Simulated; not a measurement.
Reading a saddle point

A first-order saddle point of Si2H7Cl3O2, singlet, PBE0-D4/def2-TZVP, with one imaginary mode of 961i cm⁻¹:

```xyz
14
angstrom
Si -0.8842 -0.6904 -0.3340
Si 0.4854 0.0649 1.6681
Cl -1.3330 -2.6736 -0.8182
Cl -2.3811 -0.5890 1.1992
Cl -1.8550 0.6067 -1.6761
H 1.0924 0.8387 -1.2997
O 0.6440 -0.7667 -1.1489
H 0.3583 1.0702 0.0785
O 0.8808 1.7012 -0.8328
H -0.1949 0.8396 2.7276
H 0.4472 -1.3982 1.9412
H 1.9294 0.4380 1.5901
H 0.6932 -1.4966 -1.7745
H 0.1174 2.0551 -1.3207
```

Basis: def2-TZVPP and def2-QZVPP; cores frozen in the correlated methods. Extrapolation: Hartree–Fock as exp(−7.88 √X), correlation as X^−2.97.

**Question.** Which contacts change along the imaginary mode, and what lies on either side? (A judgement: the text doesn't fix the answer.)

**Answer.** By the calculation: The step is Si₂H₃Cl₃ ([SiH3][Si]([Cl])([Cl])[Cl]) + H₂O + H₂O → SiHCl₃O ([OH][Si]([Cl])([Cl])[Cl]) + SiH₄ + H₂O, with the molecules in contact on both sides. Shortening one way: Si1–O7, Si2–H8, H6–O9; lengthening the same way: Si1–Si2, H6–O7, H8–O9.
| pair | one side (Å) | saddle (Å) | other side (Å) |
| --- | --- | --- | --- |
| Si1–O7 | 3.05 | 1.73 | 1.60 |
| Si2–H8 | 4.80 | 1.89 | 1.48 |
| H6–O9 | 1.81 | 1.00 | 0.96 |
| Si1–Si2 | 2.34 | 2.54 | 4.44 |
| H6–O7 | 0.98 | 1.67 | 3.32 |
| H8–O9 | 0.96 | 1.23 | 2.97 |

**Question.** Which side is lower, and how far does the saddle lie above each? (Judge from chemistry; the value comes from the calculation.)

**Answer.** Computed: The side with Si1–O7, Si2–H8, H6–O9 short is lower by 23.69 kcal/mol; the saddle lies 71.15 kcal/mol above it and 47.45 kcal/mol above the other (CCSD(T) at an estimated basis limit (MP2 extrapolated from triple and quadruple zeta, plus CCSD(T) − MP2 in triple zeta); electronic energies).

The T1 diagnostic stays at or below 0.012.

Labels in which every atom is bracketed show which atoms are joined, not bond orders.

For scale, one of the runs: CCSD(T)/def2-TZVPP, 370 basis functions, launched by `dft run in.yaml --threads 4 --pin off --events-out ev --progress --plain --max-ram 66560MiB --backend cuda --devices 0, --max-vram 37GiB`. Time: 22 s of wall clock on 4 CPU threads of an AMD EPYC 7R13 and a share of one NVIDIA H100; the host was shared. Peak host memory: 1.4 GiB.
